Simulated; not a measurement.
Isolated molecules relaxed with PBE0-D4/def2-TZVP; ΔE leaves out vibrations. CCSD(T)/CBS adds triple-zeta CCSD(T) − MP2 to the extrapolated MP2 energy (def2 sets, frozen cores). DFT in def2-TZVPP. B3LYP here is the variant with VWN-RPA as its local correlation; programs differ in this. For Br, Ga outer-core shells are correlated without core-valence functions, which leaves a few kJ/mol of doubt a bond. Scalar relativity is left out up to krypton. One conformer a species, not always the lowest.

Consider the formal exchange of groups at the Si–C bond: `[SiH3]C(Cl)Br` + `C[O][Ga]([SH])[O]C` → `C[O][Ga]([SH])[O][SiH3]` + `CC(Cl)Br`.

`[SiH3]C(Cl)Br`:

Cartesian coordinates in Å:
```
Si 0.554 -0.141 -0.803
C -0.373 0.101 0.831
Cl -0.652 1.824 1.117
Br -2.038 -0.902 0.758
H 0.808 -1.591 -0.990
H -0.295 0.397 -1.890
H 1.839 0.599 -0.721
H 0.157 -0.287 1.698
```

`C[O][Ga]([SH])[O]C`:

Z-matrix (Å, degrees):
```
C
O 1 1.406
H 1 1.098 2 113.4
H 1 1.095 2 109.3 3 -120.1
H 1 1.096 2 110.3 3 121.1
Ga 2 1.774 1 123.2 3 -12.8
O 6 1.769 2 117.1 1 -178.8
S 6 2.185 2 122.4 1 1.5
C 7 1.411 6 122.1 2 -0.1
H 8 1.344 6 91.5 2 178.8
H 9 1.095 7 109.6 6 -118.8
H 9 1.095 7 109.4 6 122.7
H 9 1.095 7 113.2 6 2.0
```

`C[O][Ga]([SH])[O][SiH3]`:

```xyz
13

C     0.269   -1.773    0.735
O     0.435   -1.555   -0.647
Ga    0.206    0.025   -1.417
S     0.527    0.251   -3.553
O    -0.304    1.427   -0.463
Si   -0.596    1.932    1.059
H     0.052   -2.833    0.893
H     1.180   -1.525    1.291
H    -0.559   -1.195    1.165
H     0.858   -1.046   -3.681
H     0.545    1.607    1.960
H    -1.817    1.282    1.610
H    -0.797    3.403    1.048
```

`CC(Cl)Br`:

```xyz
8

C    -0.158    0.024    0.819
C    -0.012   -0.070   -0.674
Cl    0.942   -1.487   -1.137
Br    0.787    1.557   -1.388
H     0.817    0.127    1.295
H    -0.772    0.888    1.078
H    -0.639   -0.882    1.194
H    -0.965   -0.157   -1.186
```

(1) Is it downhill or uphill in electronic energy at CCSD(T)/CBS, and by how much? (Estimate.)

(2) What do these levels give: PBE0-D4, B3LYP-D4, MP2/def2-TZVPP, SCS-MP2/def2-TZVPP, CCSD/def2-TZVPP, HF/CBS(def2)? (Best estimate.)

Largest T1 diagnostic among the species: 0.014.

Results:

(1) The program gave: Downhill: ΔE = -1.91 eV.

(2) Computed: PBE0-D4 -1.82, B3LYP-D4 -1.85, MP2/def2-TZVPP -1.98, SCS-MP2/def2-TZVPP -1.96, CCSD/def2-TZVPP -1.93, HF/CBS(def2) -2.08 eV.

From PBE to PBE0 (25 % exact exchange), in def2-TZVPP and without D4, ΔE moves by −0.11 eV. In def2-TZVPP, CCSD(T) changes the Hartree–Fock value by +0.15 eV (the triples alone add +0.03 eV) and MP2 changes it by +0.08 eV.

Wall times of runs on species here (8 to 13 atoms): PBE0-D4/def2-TZVPP single point (4 runs), 2.6 to 3.8 s each on 2 to 4 threads, plus one NVIDIA H100 GPU for 2 of the runs; B3LYP-D4/def2-TZVPP single point (4 runs), 2.7 to 4.5 s each on 2 to 4 threads, plus one NVIDIA H100 GPU for 2 of the runs; CCSD(T)/def2-TZVPP single point (4 runs), 6 to 90 s each on 2 to 4 threads, plus one NVIDIA H100 GPU for 2 of the runs; PBE0-D4/def2-TZVP relaxation (4 runs), 17 s to 2.3 min each on 2 to 4 threads, plus one NVIDIA H100 GPU for 2 of the runs; PBE0-D4/def2-TZVP vibrational analysis, 96 s on 4 threads. They ran on AMD EPYC 7R13 or Arm Neoverse V2 (where recorded). Some hosts and some GPUs were shared, and the program was a development build.
